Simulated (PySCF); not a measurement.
Screening by computed properties: pick the candidate that meets the target.

Each SMILES stands for a single optimised conformer of the isolated species (atoms past krypton carry core potentials, spin–orbit coupling is left out). Electronic properties by PySCF.

Dipoles, sizes and rotational constants follow the conformer. The torsions of the flexible species, by atom-mapped SMILES:
- `[CH2:1]=[CH:2][CH2:3][NH:4][C:5](=[O:6])[C:7]#[C:8][CH2:9][F:10]`: C1–C2–C3–N4 -122°, C2–C3–N4–C5 -119°, C3–N4–C5–O6 -2°

The conformers of `CC1=CCCC1` aren't listed.

**Question.** Wanted: HOMO–LUMO gap above 7 eV (B3LYP/def2-SVPD) and static isotropic polarisability below 73 au (B3LYP/def2-SVPD), at PBE0-D3(BJ)/def2-SVP geometries. Which candidate meets both?
A. `CC1=CCCC1`
B. `Cl[Si](C)(Cl)Cl`
C. `C[CH2][Cd][CH3]`
D. `C=CCNC(=O)C#CCF`
E. `C#CC1CCC1`
F. `c1c[nH+]c[nH]1`
G. `C#[C][Mg][C]#C`

**Answer.** E. Computed values:
| species | HOMO–LUMO gap | static isotropic polarisability |
| --- | --- | --- |
| C[CH2][Cd][CH3] | 5.91 eV | 74.5 au |
| C=CCNC(=O)C#CCF | 6.15 eV | 103.5 au |
| C#[C][Mg][C]#C | 6.42 eV | 65.1 au |
| c1c[nH+]c[nH]1 | 6.68 eV | 41.6 au |
| CC1=CCCC1 | 6.80 eV | 71.4 au |
| C#CC1CCC1 | 7.72 eV | 69.5 au |
| Cl[Si](C)(Cl)Cl | 8.40 eV | 77.8 au |

**Question.** Wanted: HOMO energy below -7.4 eV (B3LYP/def2-SVPD) and dipole moment below 1.5 D (B3LYP/def2-SVPD), at PBE0-D3(BJ)/def2-SVP geometries. Which candidate meets both?
A. ethynylcyclobutane, `C1CCC1C#C`
B. Mg(CCH)2, `C#[C][Mg][C]#C`
C. SiMeCl3, `C[Si](Cl)(Cl)Cl`
D. CdMeEt, `C[CH2][Cd][CH3]`

**Answer.** B. Computed values:
| species | HOMO energy | dipole moment |
| --- | --- | --- |
| SiMeCl3, C[Si](Cl)(Cl)Cl | -8.96 eV | 2.09 D |
| Mg(CCH)2, C#[C][Mg][C]#C | -7.48 eV | 0.00 D |
| ethynylcyclobutane, C1CCC1C#C | -7.33 eV | 0.87 D |
| CdMeEt, C[CH2][Cd][CH3] | -6.34 eV | 0.17 D |

Cost: 7 timed runs behind this (TDDFT B3LYP/def2-SVPD; inputs of 7 to 18 atoms) took 6.4 s to 6.8 min of wall time each (median 32 s), on one thread of various AMD EPYC and Arm Neoverse processors (where recorded). Some hosts were shared with other jobs, which can slow a run.
